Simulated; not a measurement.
Two structures of CH4BCl3, singlet, reached by relaxing down either side of one saddle point (PBE0-D4/def2-TZVP). Energies are electronic, without zero-point energy. Computed with an electronic-structure code (basis: def2-TZVPP and def2-QZVPP); correlated methods freeze the cores. Extrapolation: Hartree–Fock as exp(−7.88 √X), correlation as X^−2.97. First:

```xyz
9
angstrom
B -0.7866 -0.4665 0.1313
C -0.6850 1.0385 -0.2154
Cl -0.3911 -1.6920 -1.0751
Cl -1.2416 -1.0306 1.7182
H 2.0875 -1.4159 -0.1752
Cl 2.8715 -0.6722 0.5163
H -0.9571 1.2434 -1.2524
H 0.3691 1.3264 -0.1053
H -1.2666 1.6688 0.4575
```

Second:

| atom | x (Å) | y (Å) | z (Å) |
| --- | --- | --- | --- |
| B1 | -0.1664 | -1.9796 | 0.5139 |
| C2 | 0.1324 | 1.5841 | -0.4114 |
| Cl3 | -0.8039 | -2.2788 | -1.0736 |
| Cl4 | -1.2287 | -1.5016 | 1.8020 |
| H5 | 0.9362 | 0.9164 | -0.1014 |
| Cl6 | 1.5349 | -2.1652 | 0.8154 |
| H7 | -0.8182 | 1.0517 | -0.3982 |
| H8 | 0.3315 | 1.9433 | -1.4205 |
| H9 | 0.0824 | 2.4297 | 0.2739 |

(1) Which bonds change from the first to the second?

(2) Give the saddle point's structure and its height above each. (To be estimated.)

T1 diagnostic: at most 0.011. The end structure is not quite a true minimum (one mode of 48i cm⁻¹).

Results:

(1) CH₃BCl₂ ([CH3][B]([Cl])[Cl]) + HCl → BCl₃ ([Cl][B]([Cl])[Cl]) + CH₄; bonds formed: B1–Cl6, C2–H5; bonds broken: B1–C2, H5–Cl6.

(2) By the calculation: 145.9 kJ/mol above the first and 207.2 kJ/mol above the second (CCSD(T) at an estimated basis limit (MP2 extrapolated from triple and quadruple zeta, plus CCSD(T) − MP2 in triple zeta)).
```
9
angstrom
B -0.2652 -0.7636 0.1698
C -0.0591 0.8916 -0.2521
Cl -0.7471 -1.7238 -1.2425
Cl -1.1767 -0.9242 1.6838
H 0.9705 0.0318 0.1333
Cl 1.7481 -1.2325 0.5932
H -1.1292 1.0076 -0.4425
H 0.4575 1.1206 -1.1862
H 0.2014 1.5925 0.5434
```

Hydrogen chloride, the by-product of chloride precursors, can attack films and sites by steps of this kind.

Labels in which every atom is bracketed show which atoms are joined, not bond orders.

For scale, one of the runs: CCSD(T)/def2-TZVPP, 244 basis functions, launched by `dft run in.yaml --threads 4 --pin off --events-out ev --progress --plain --max-ram 9574MiB`. Time: 67 s of wall clock on 4 CPU threads of an Intel Xeon Platinum 8488C; the host was shared. Peak host memory: 4.6 GiB.
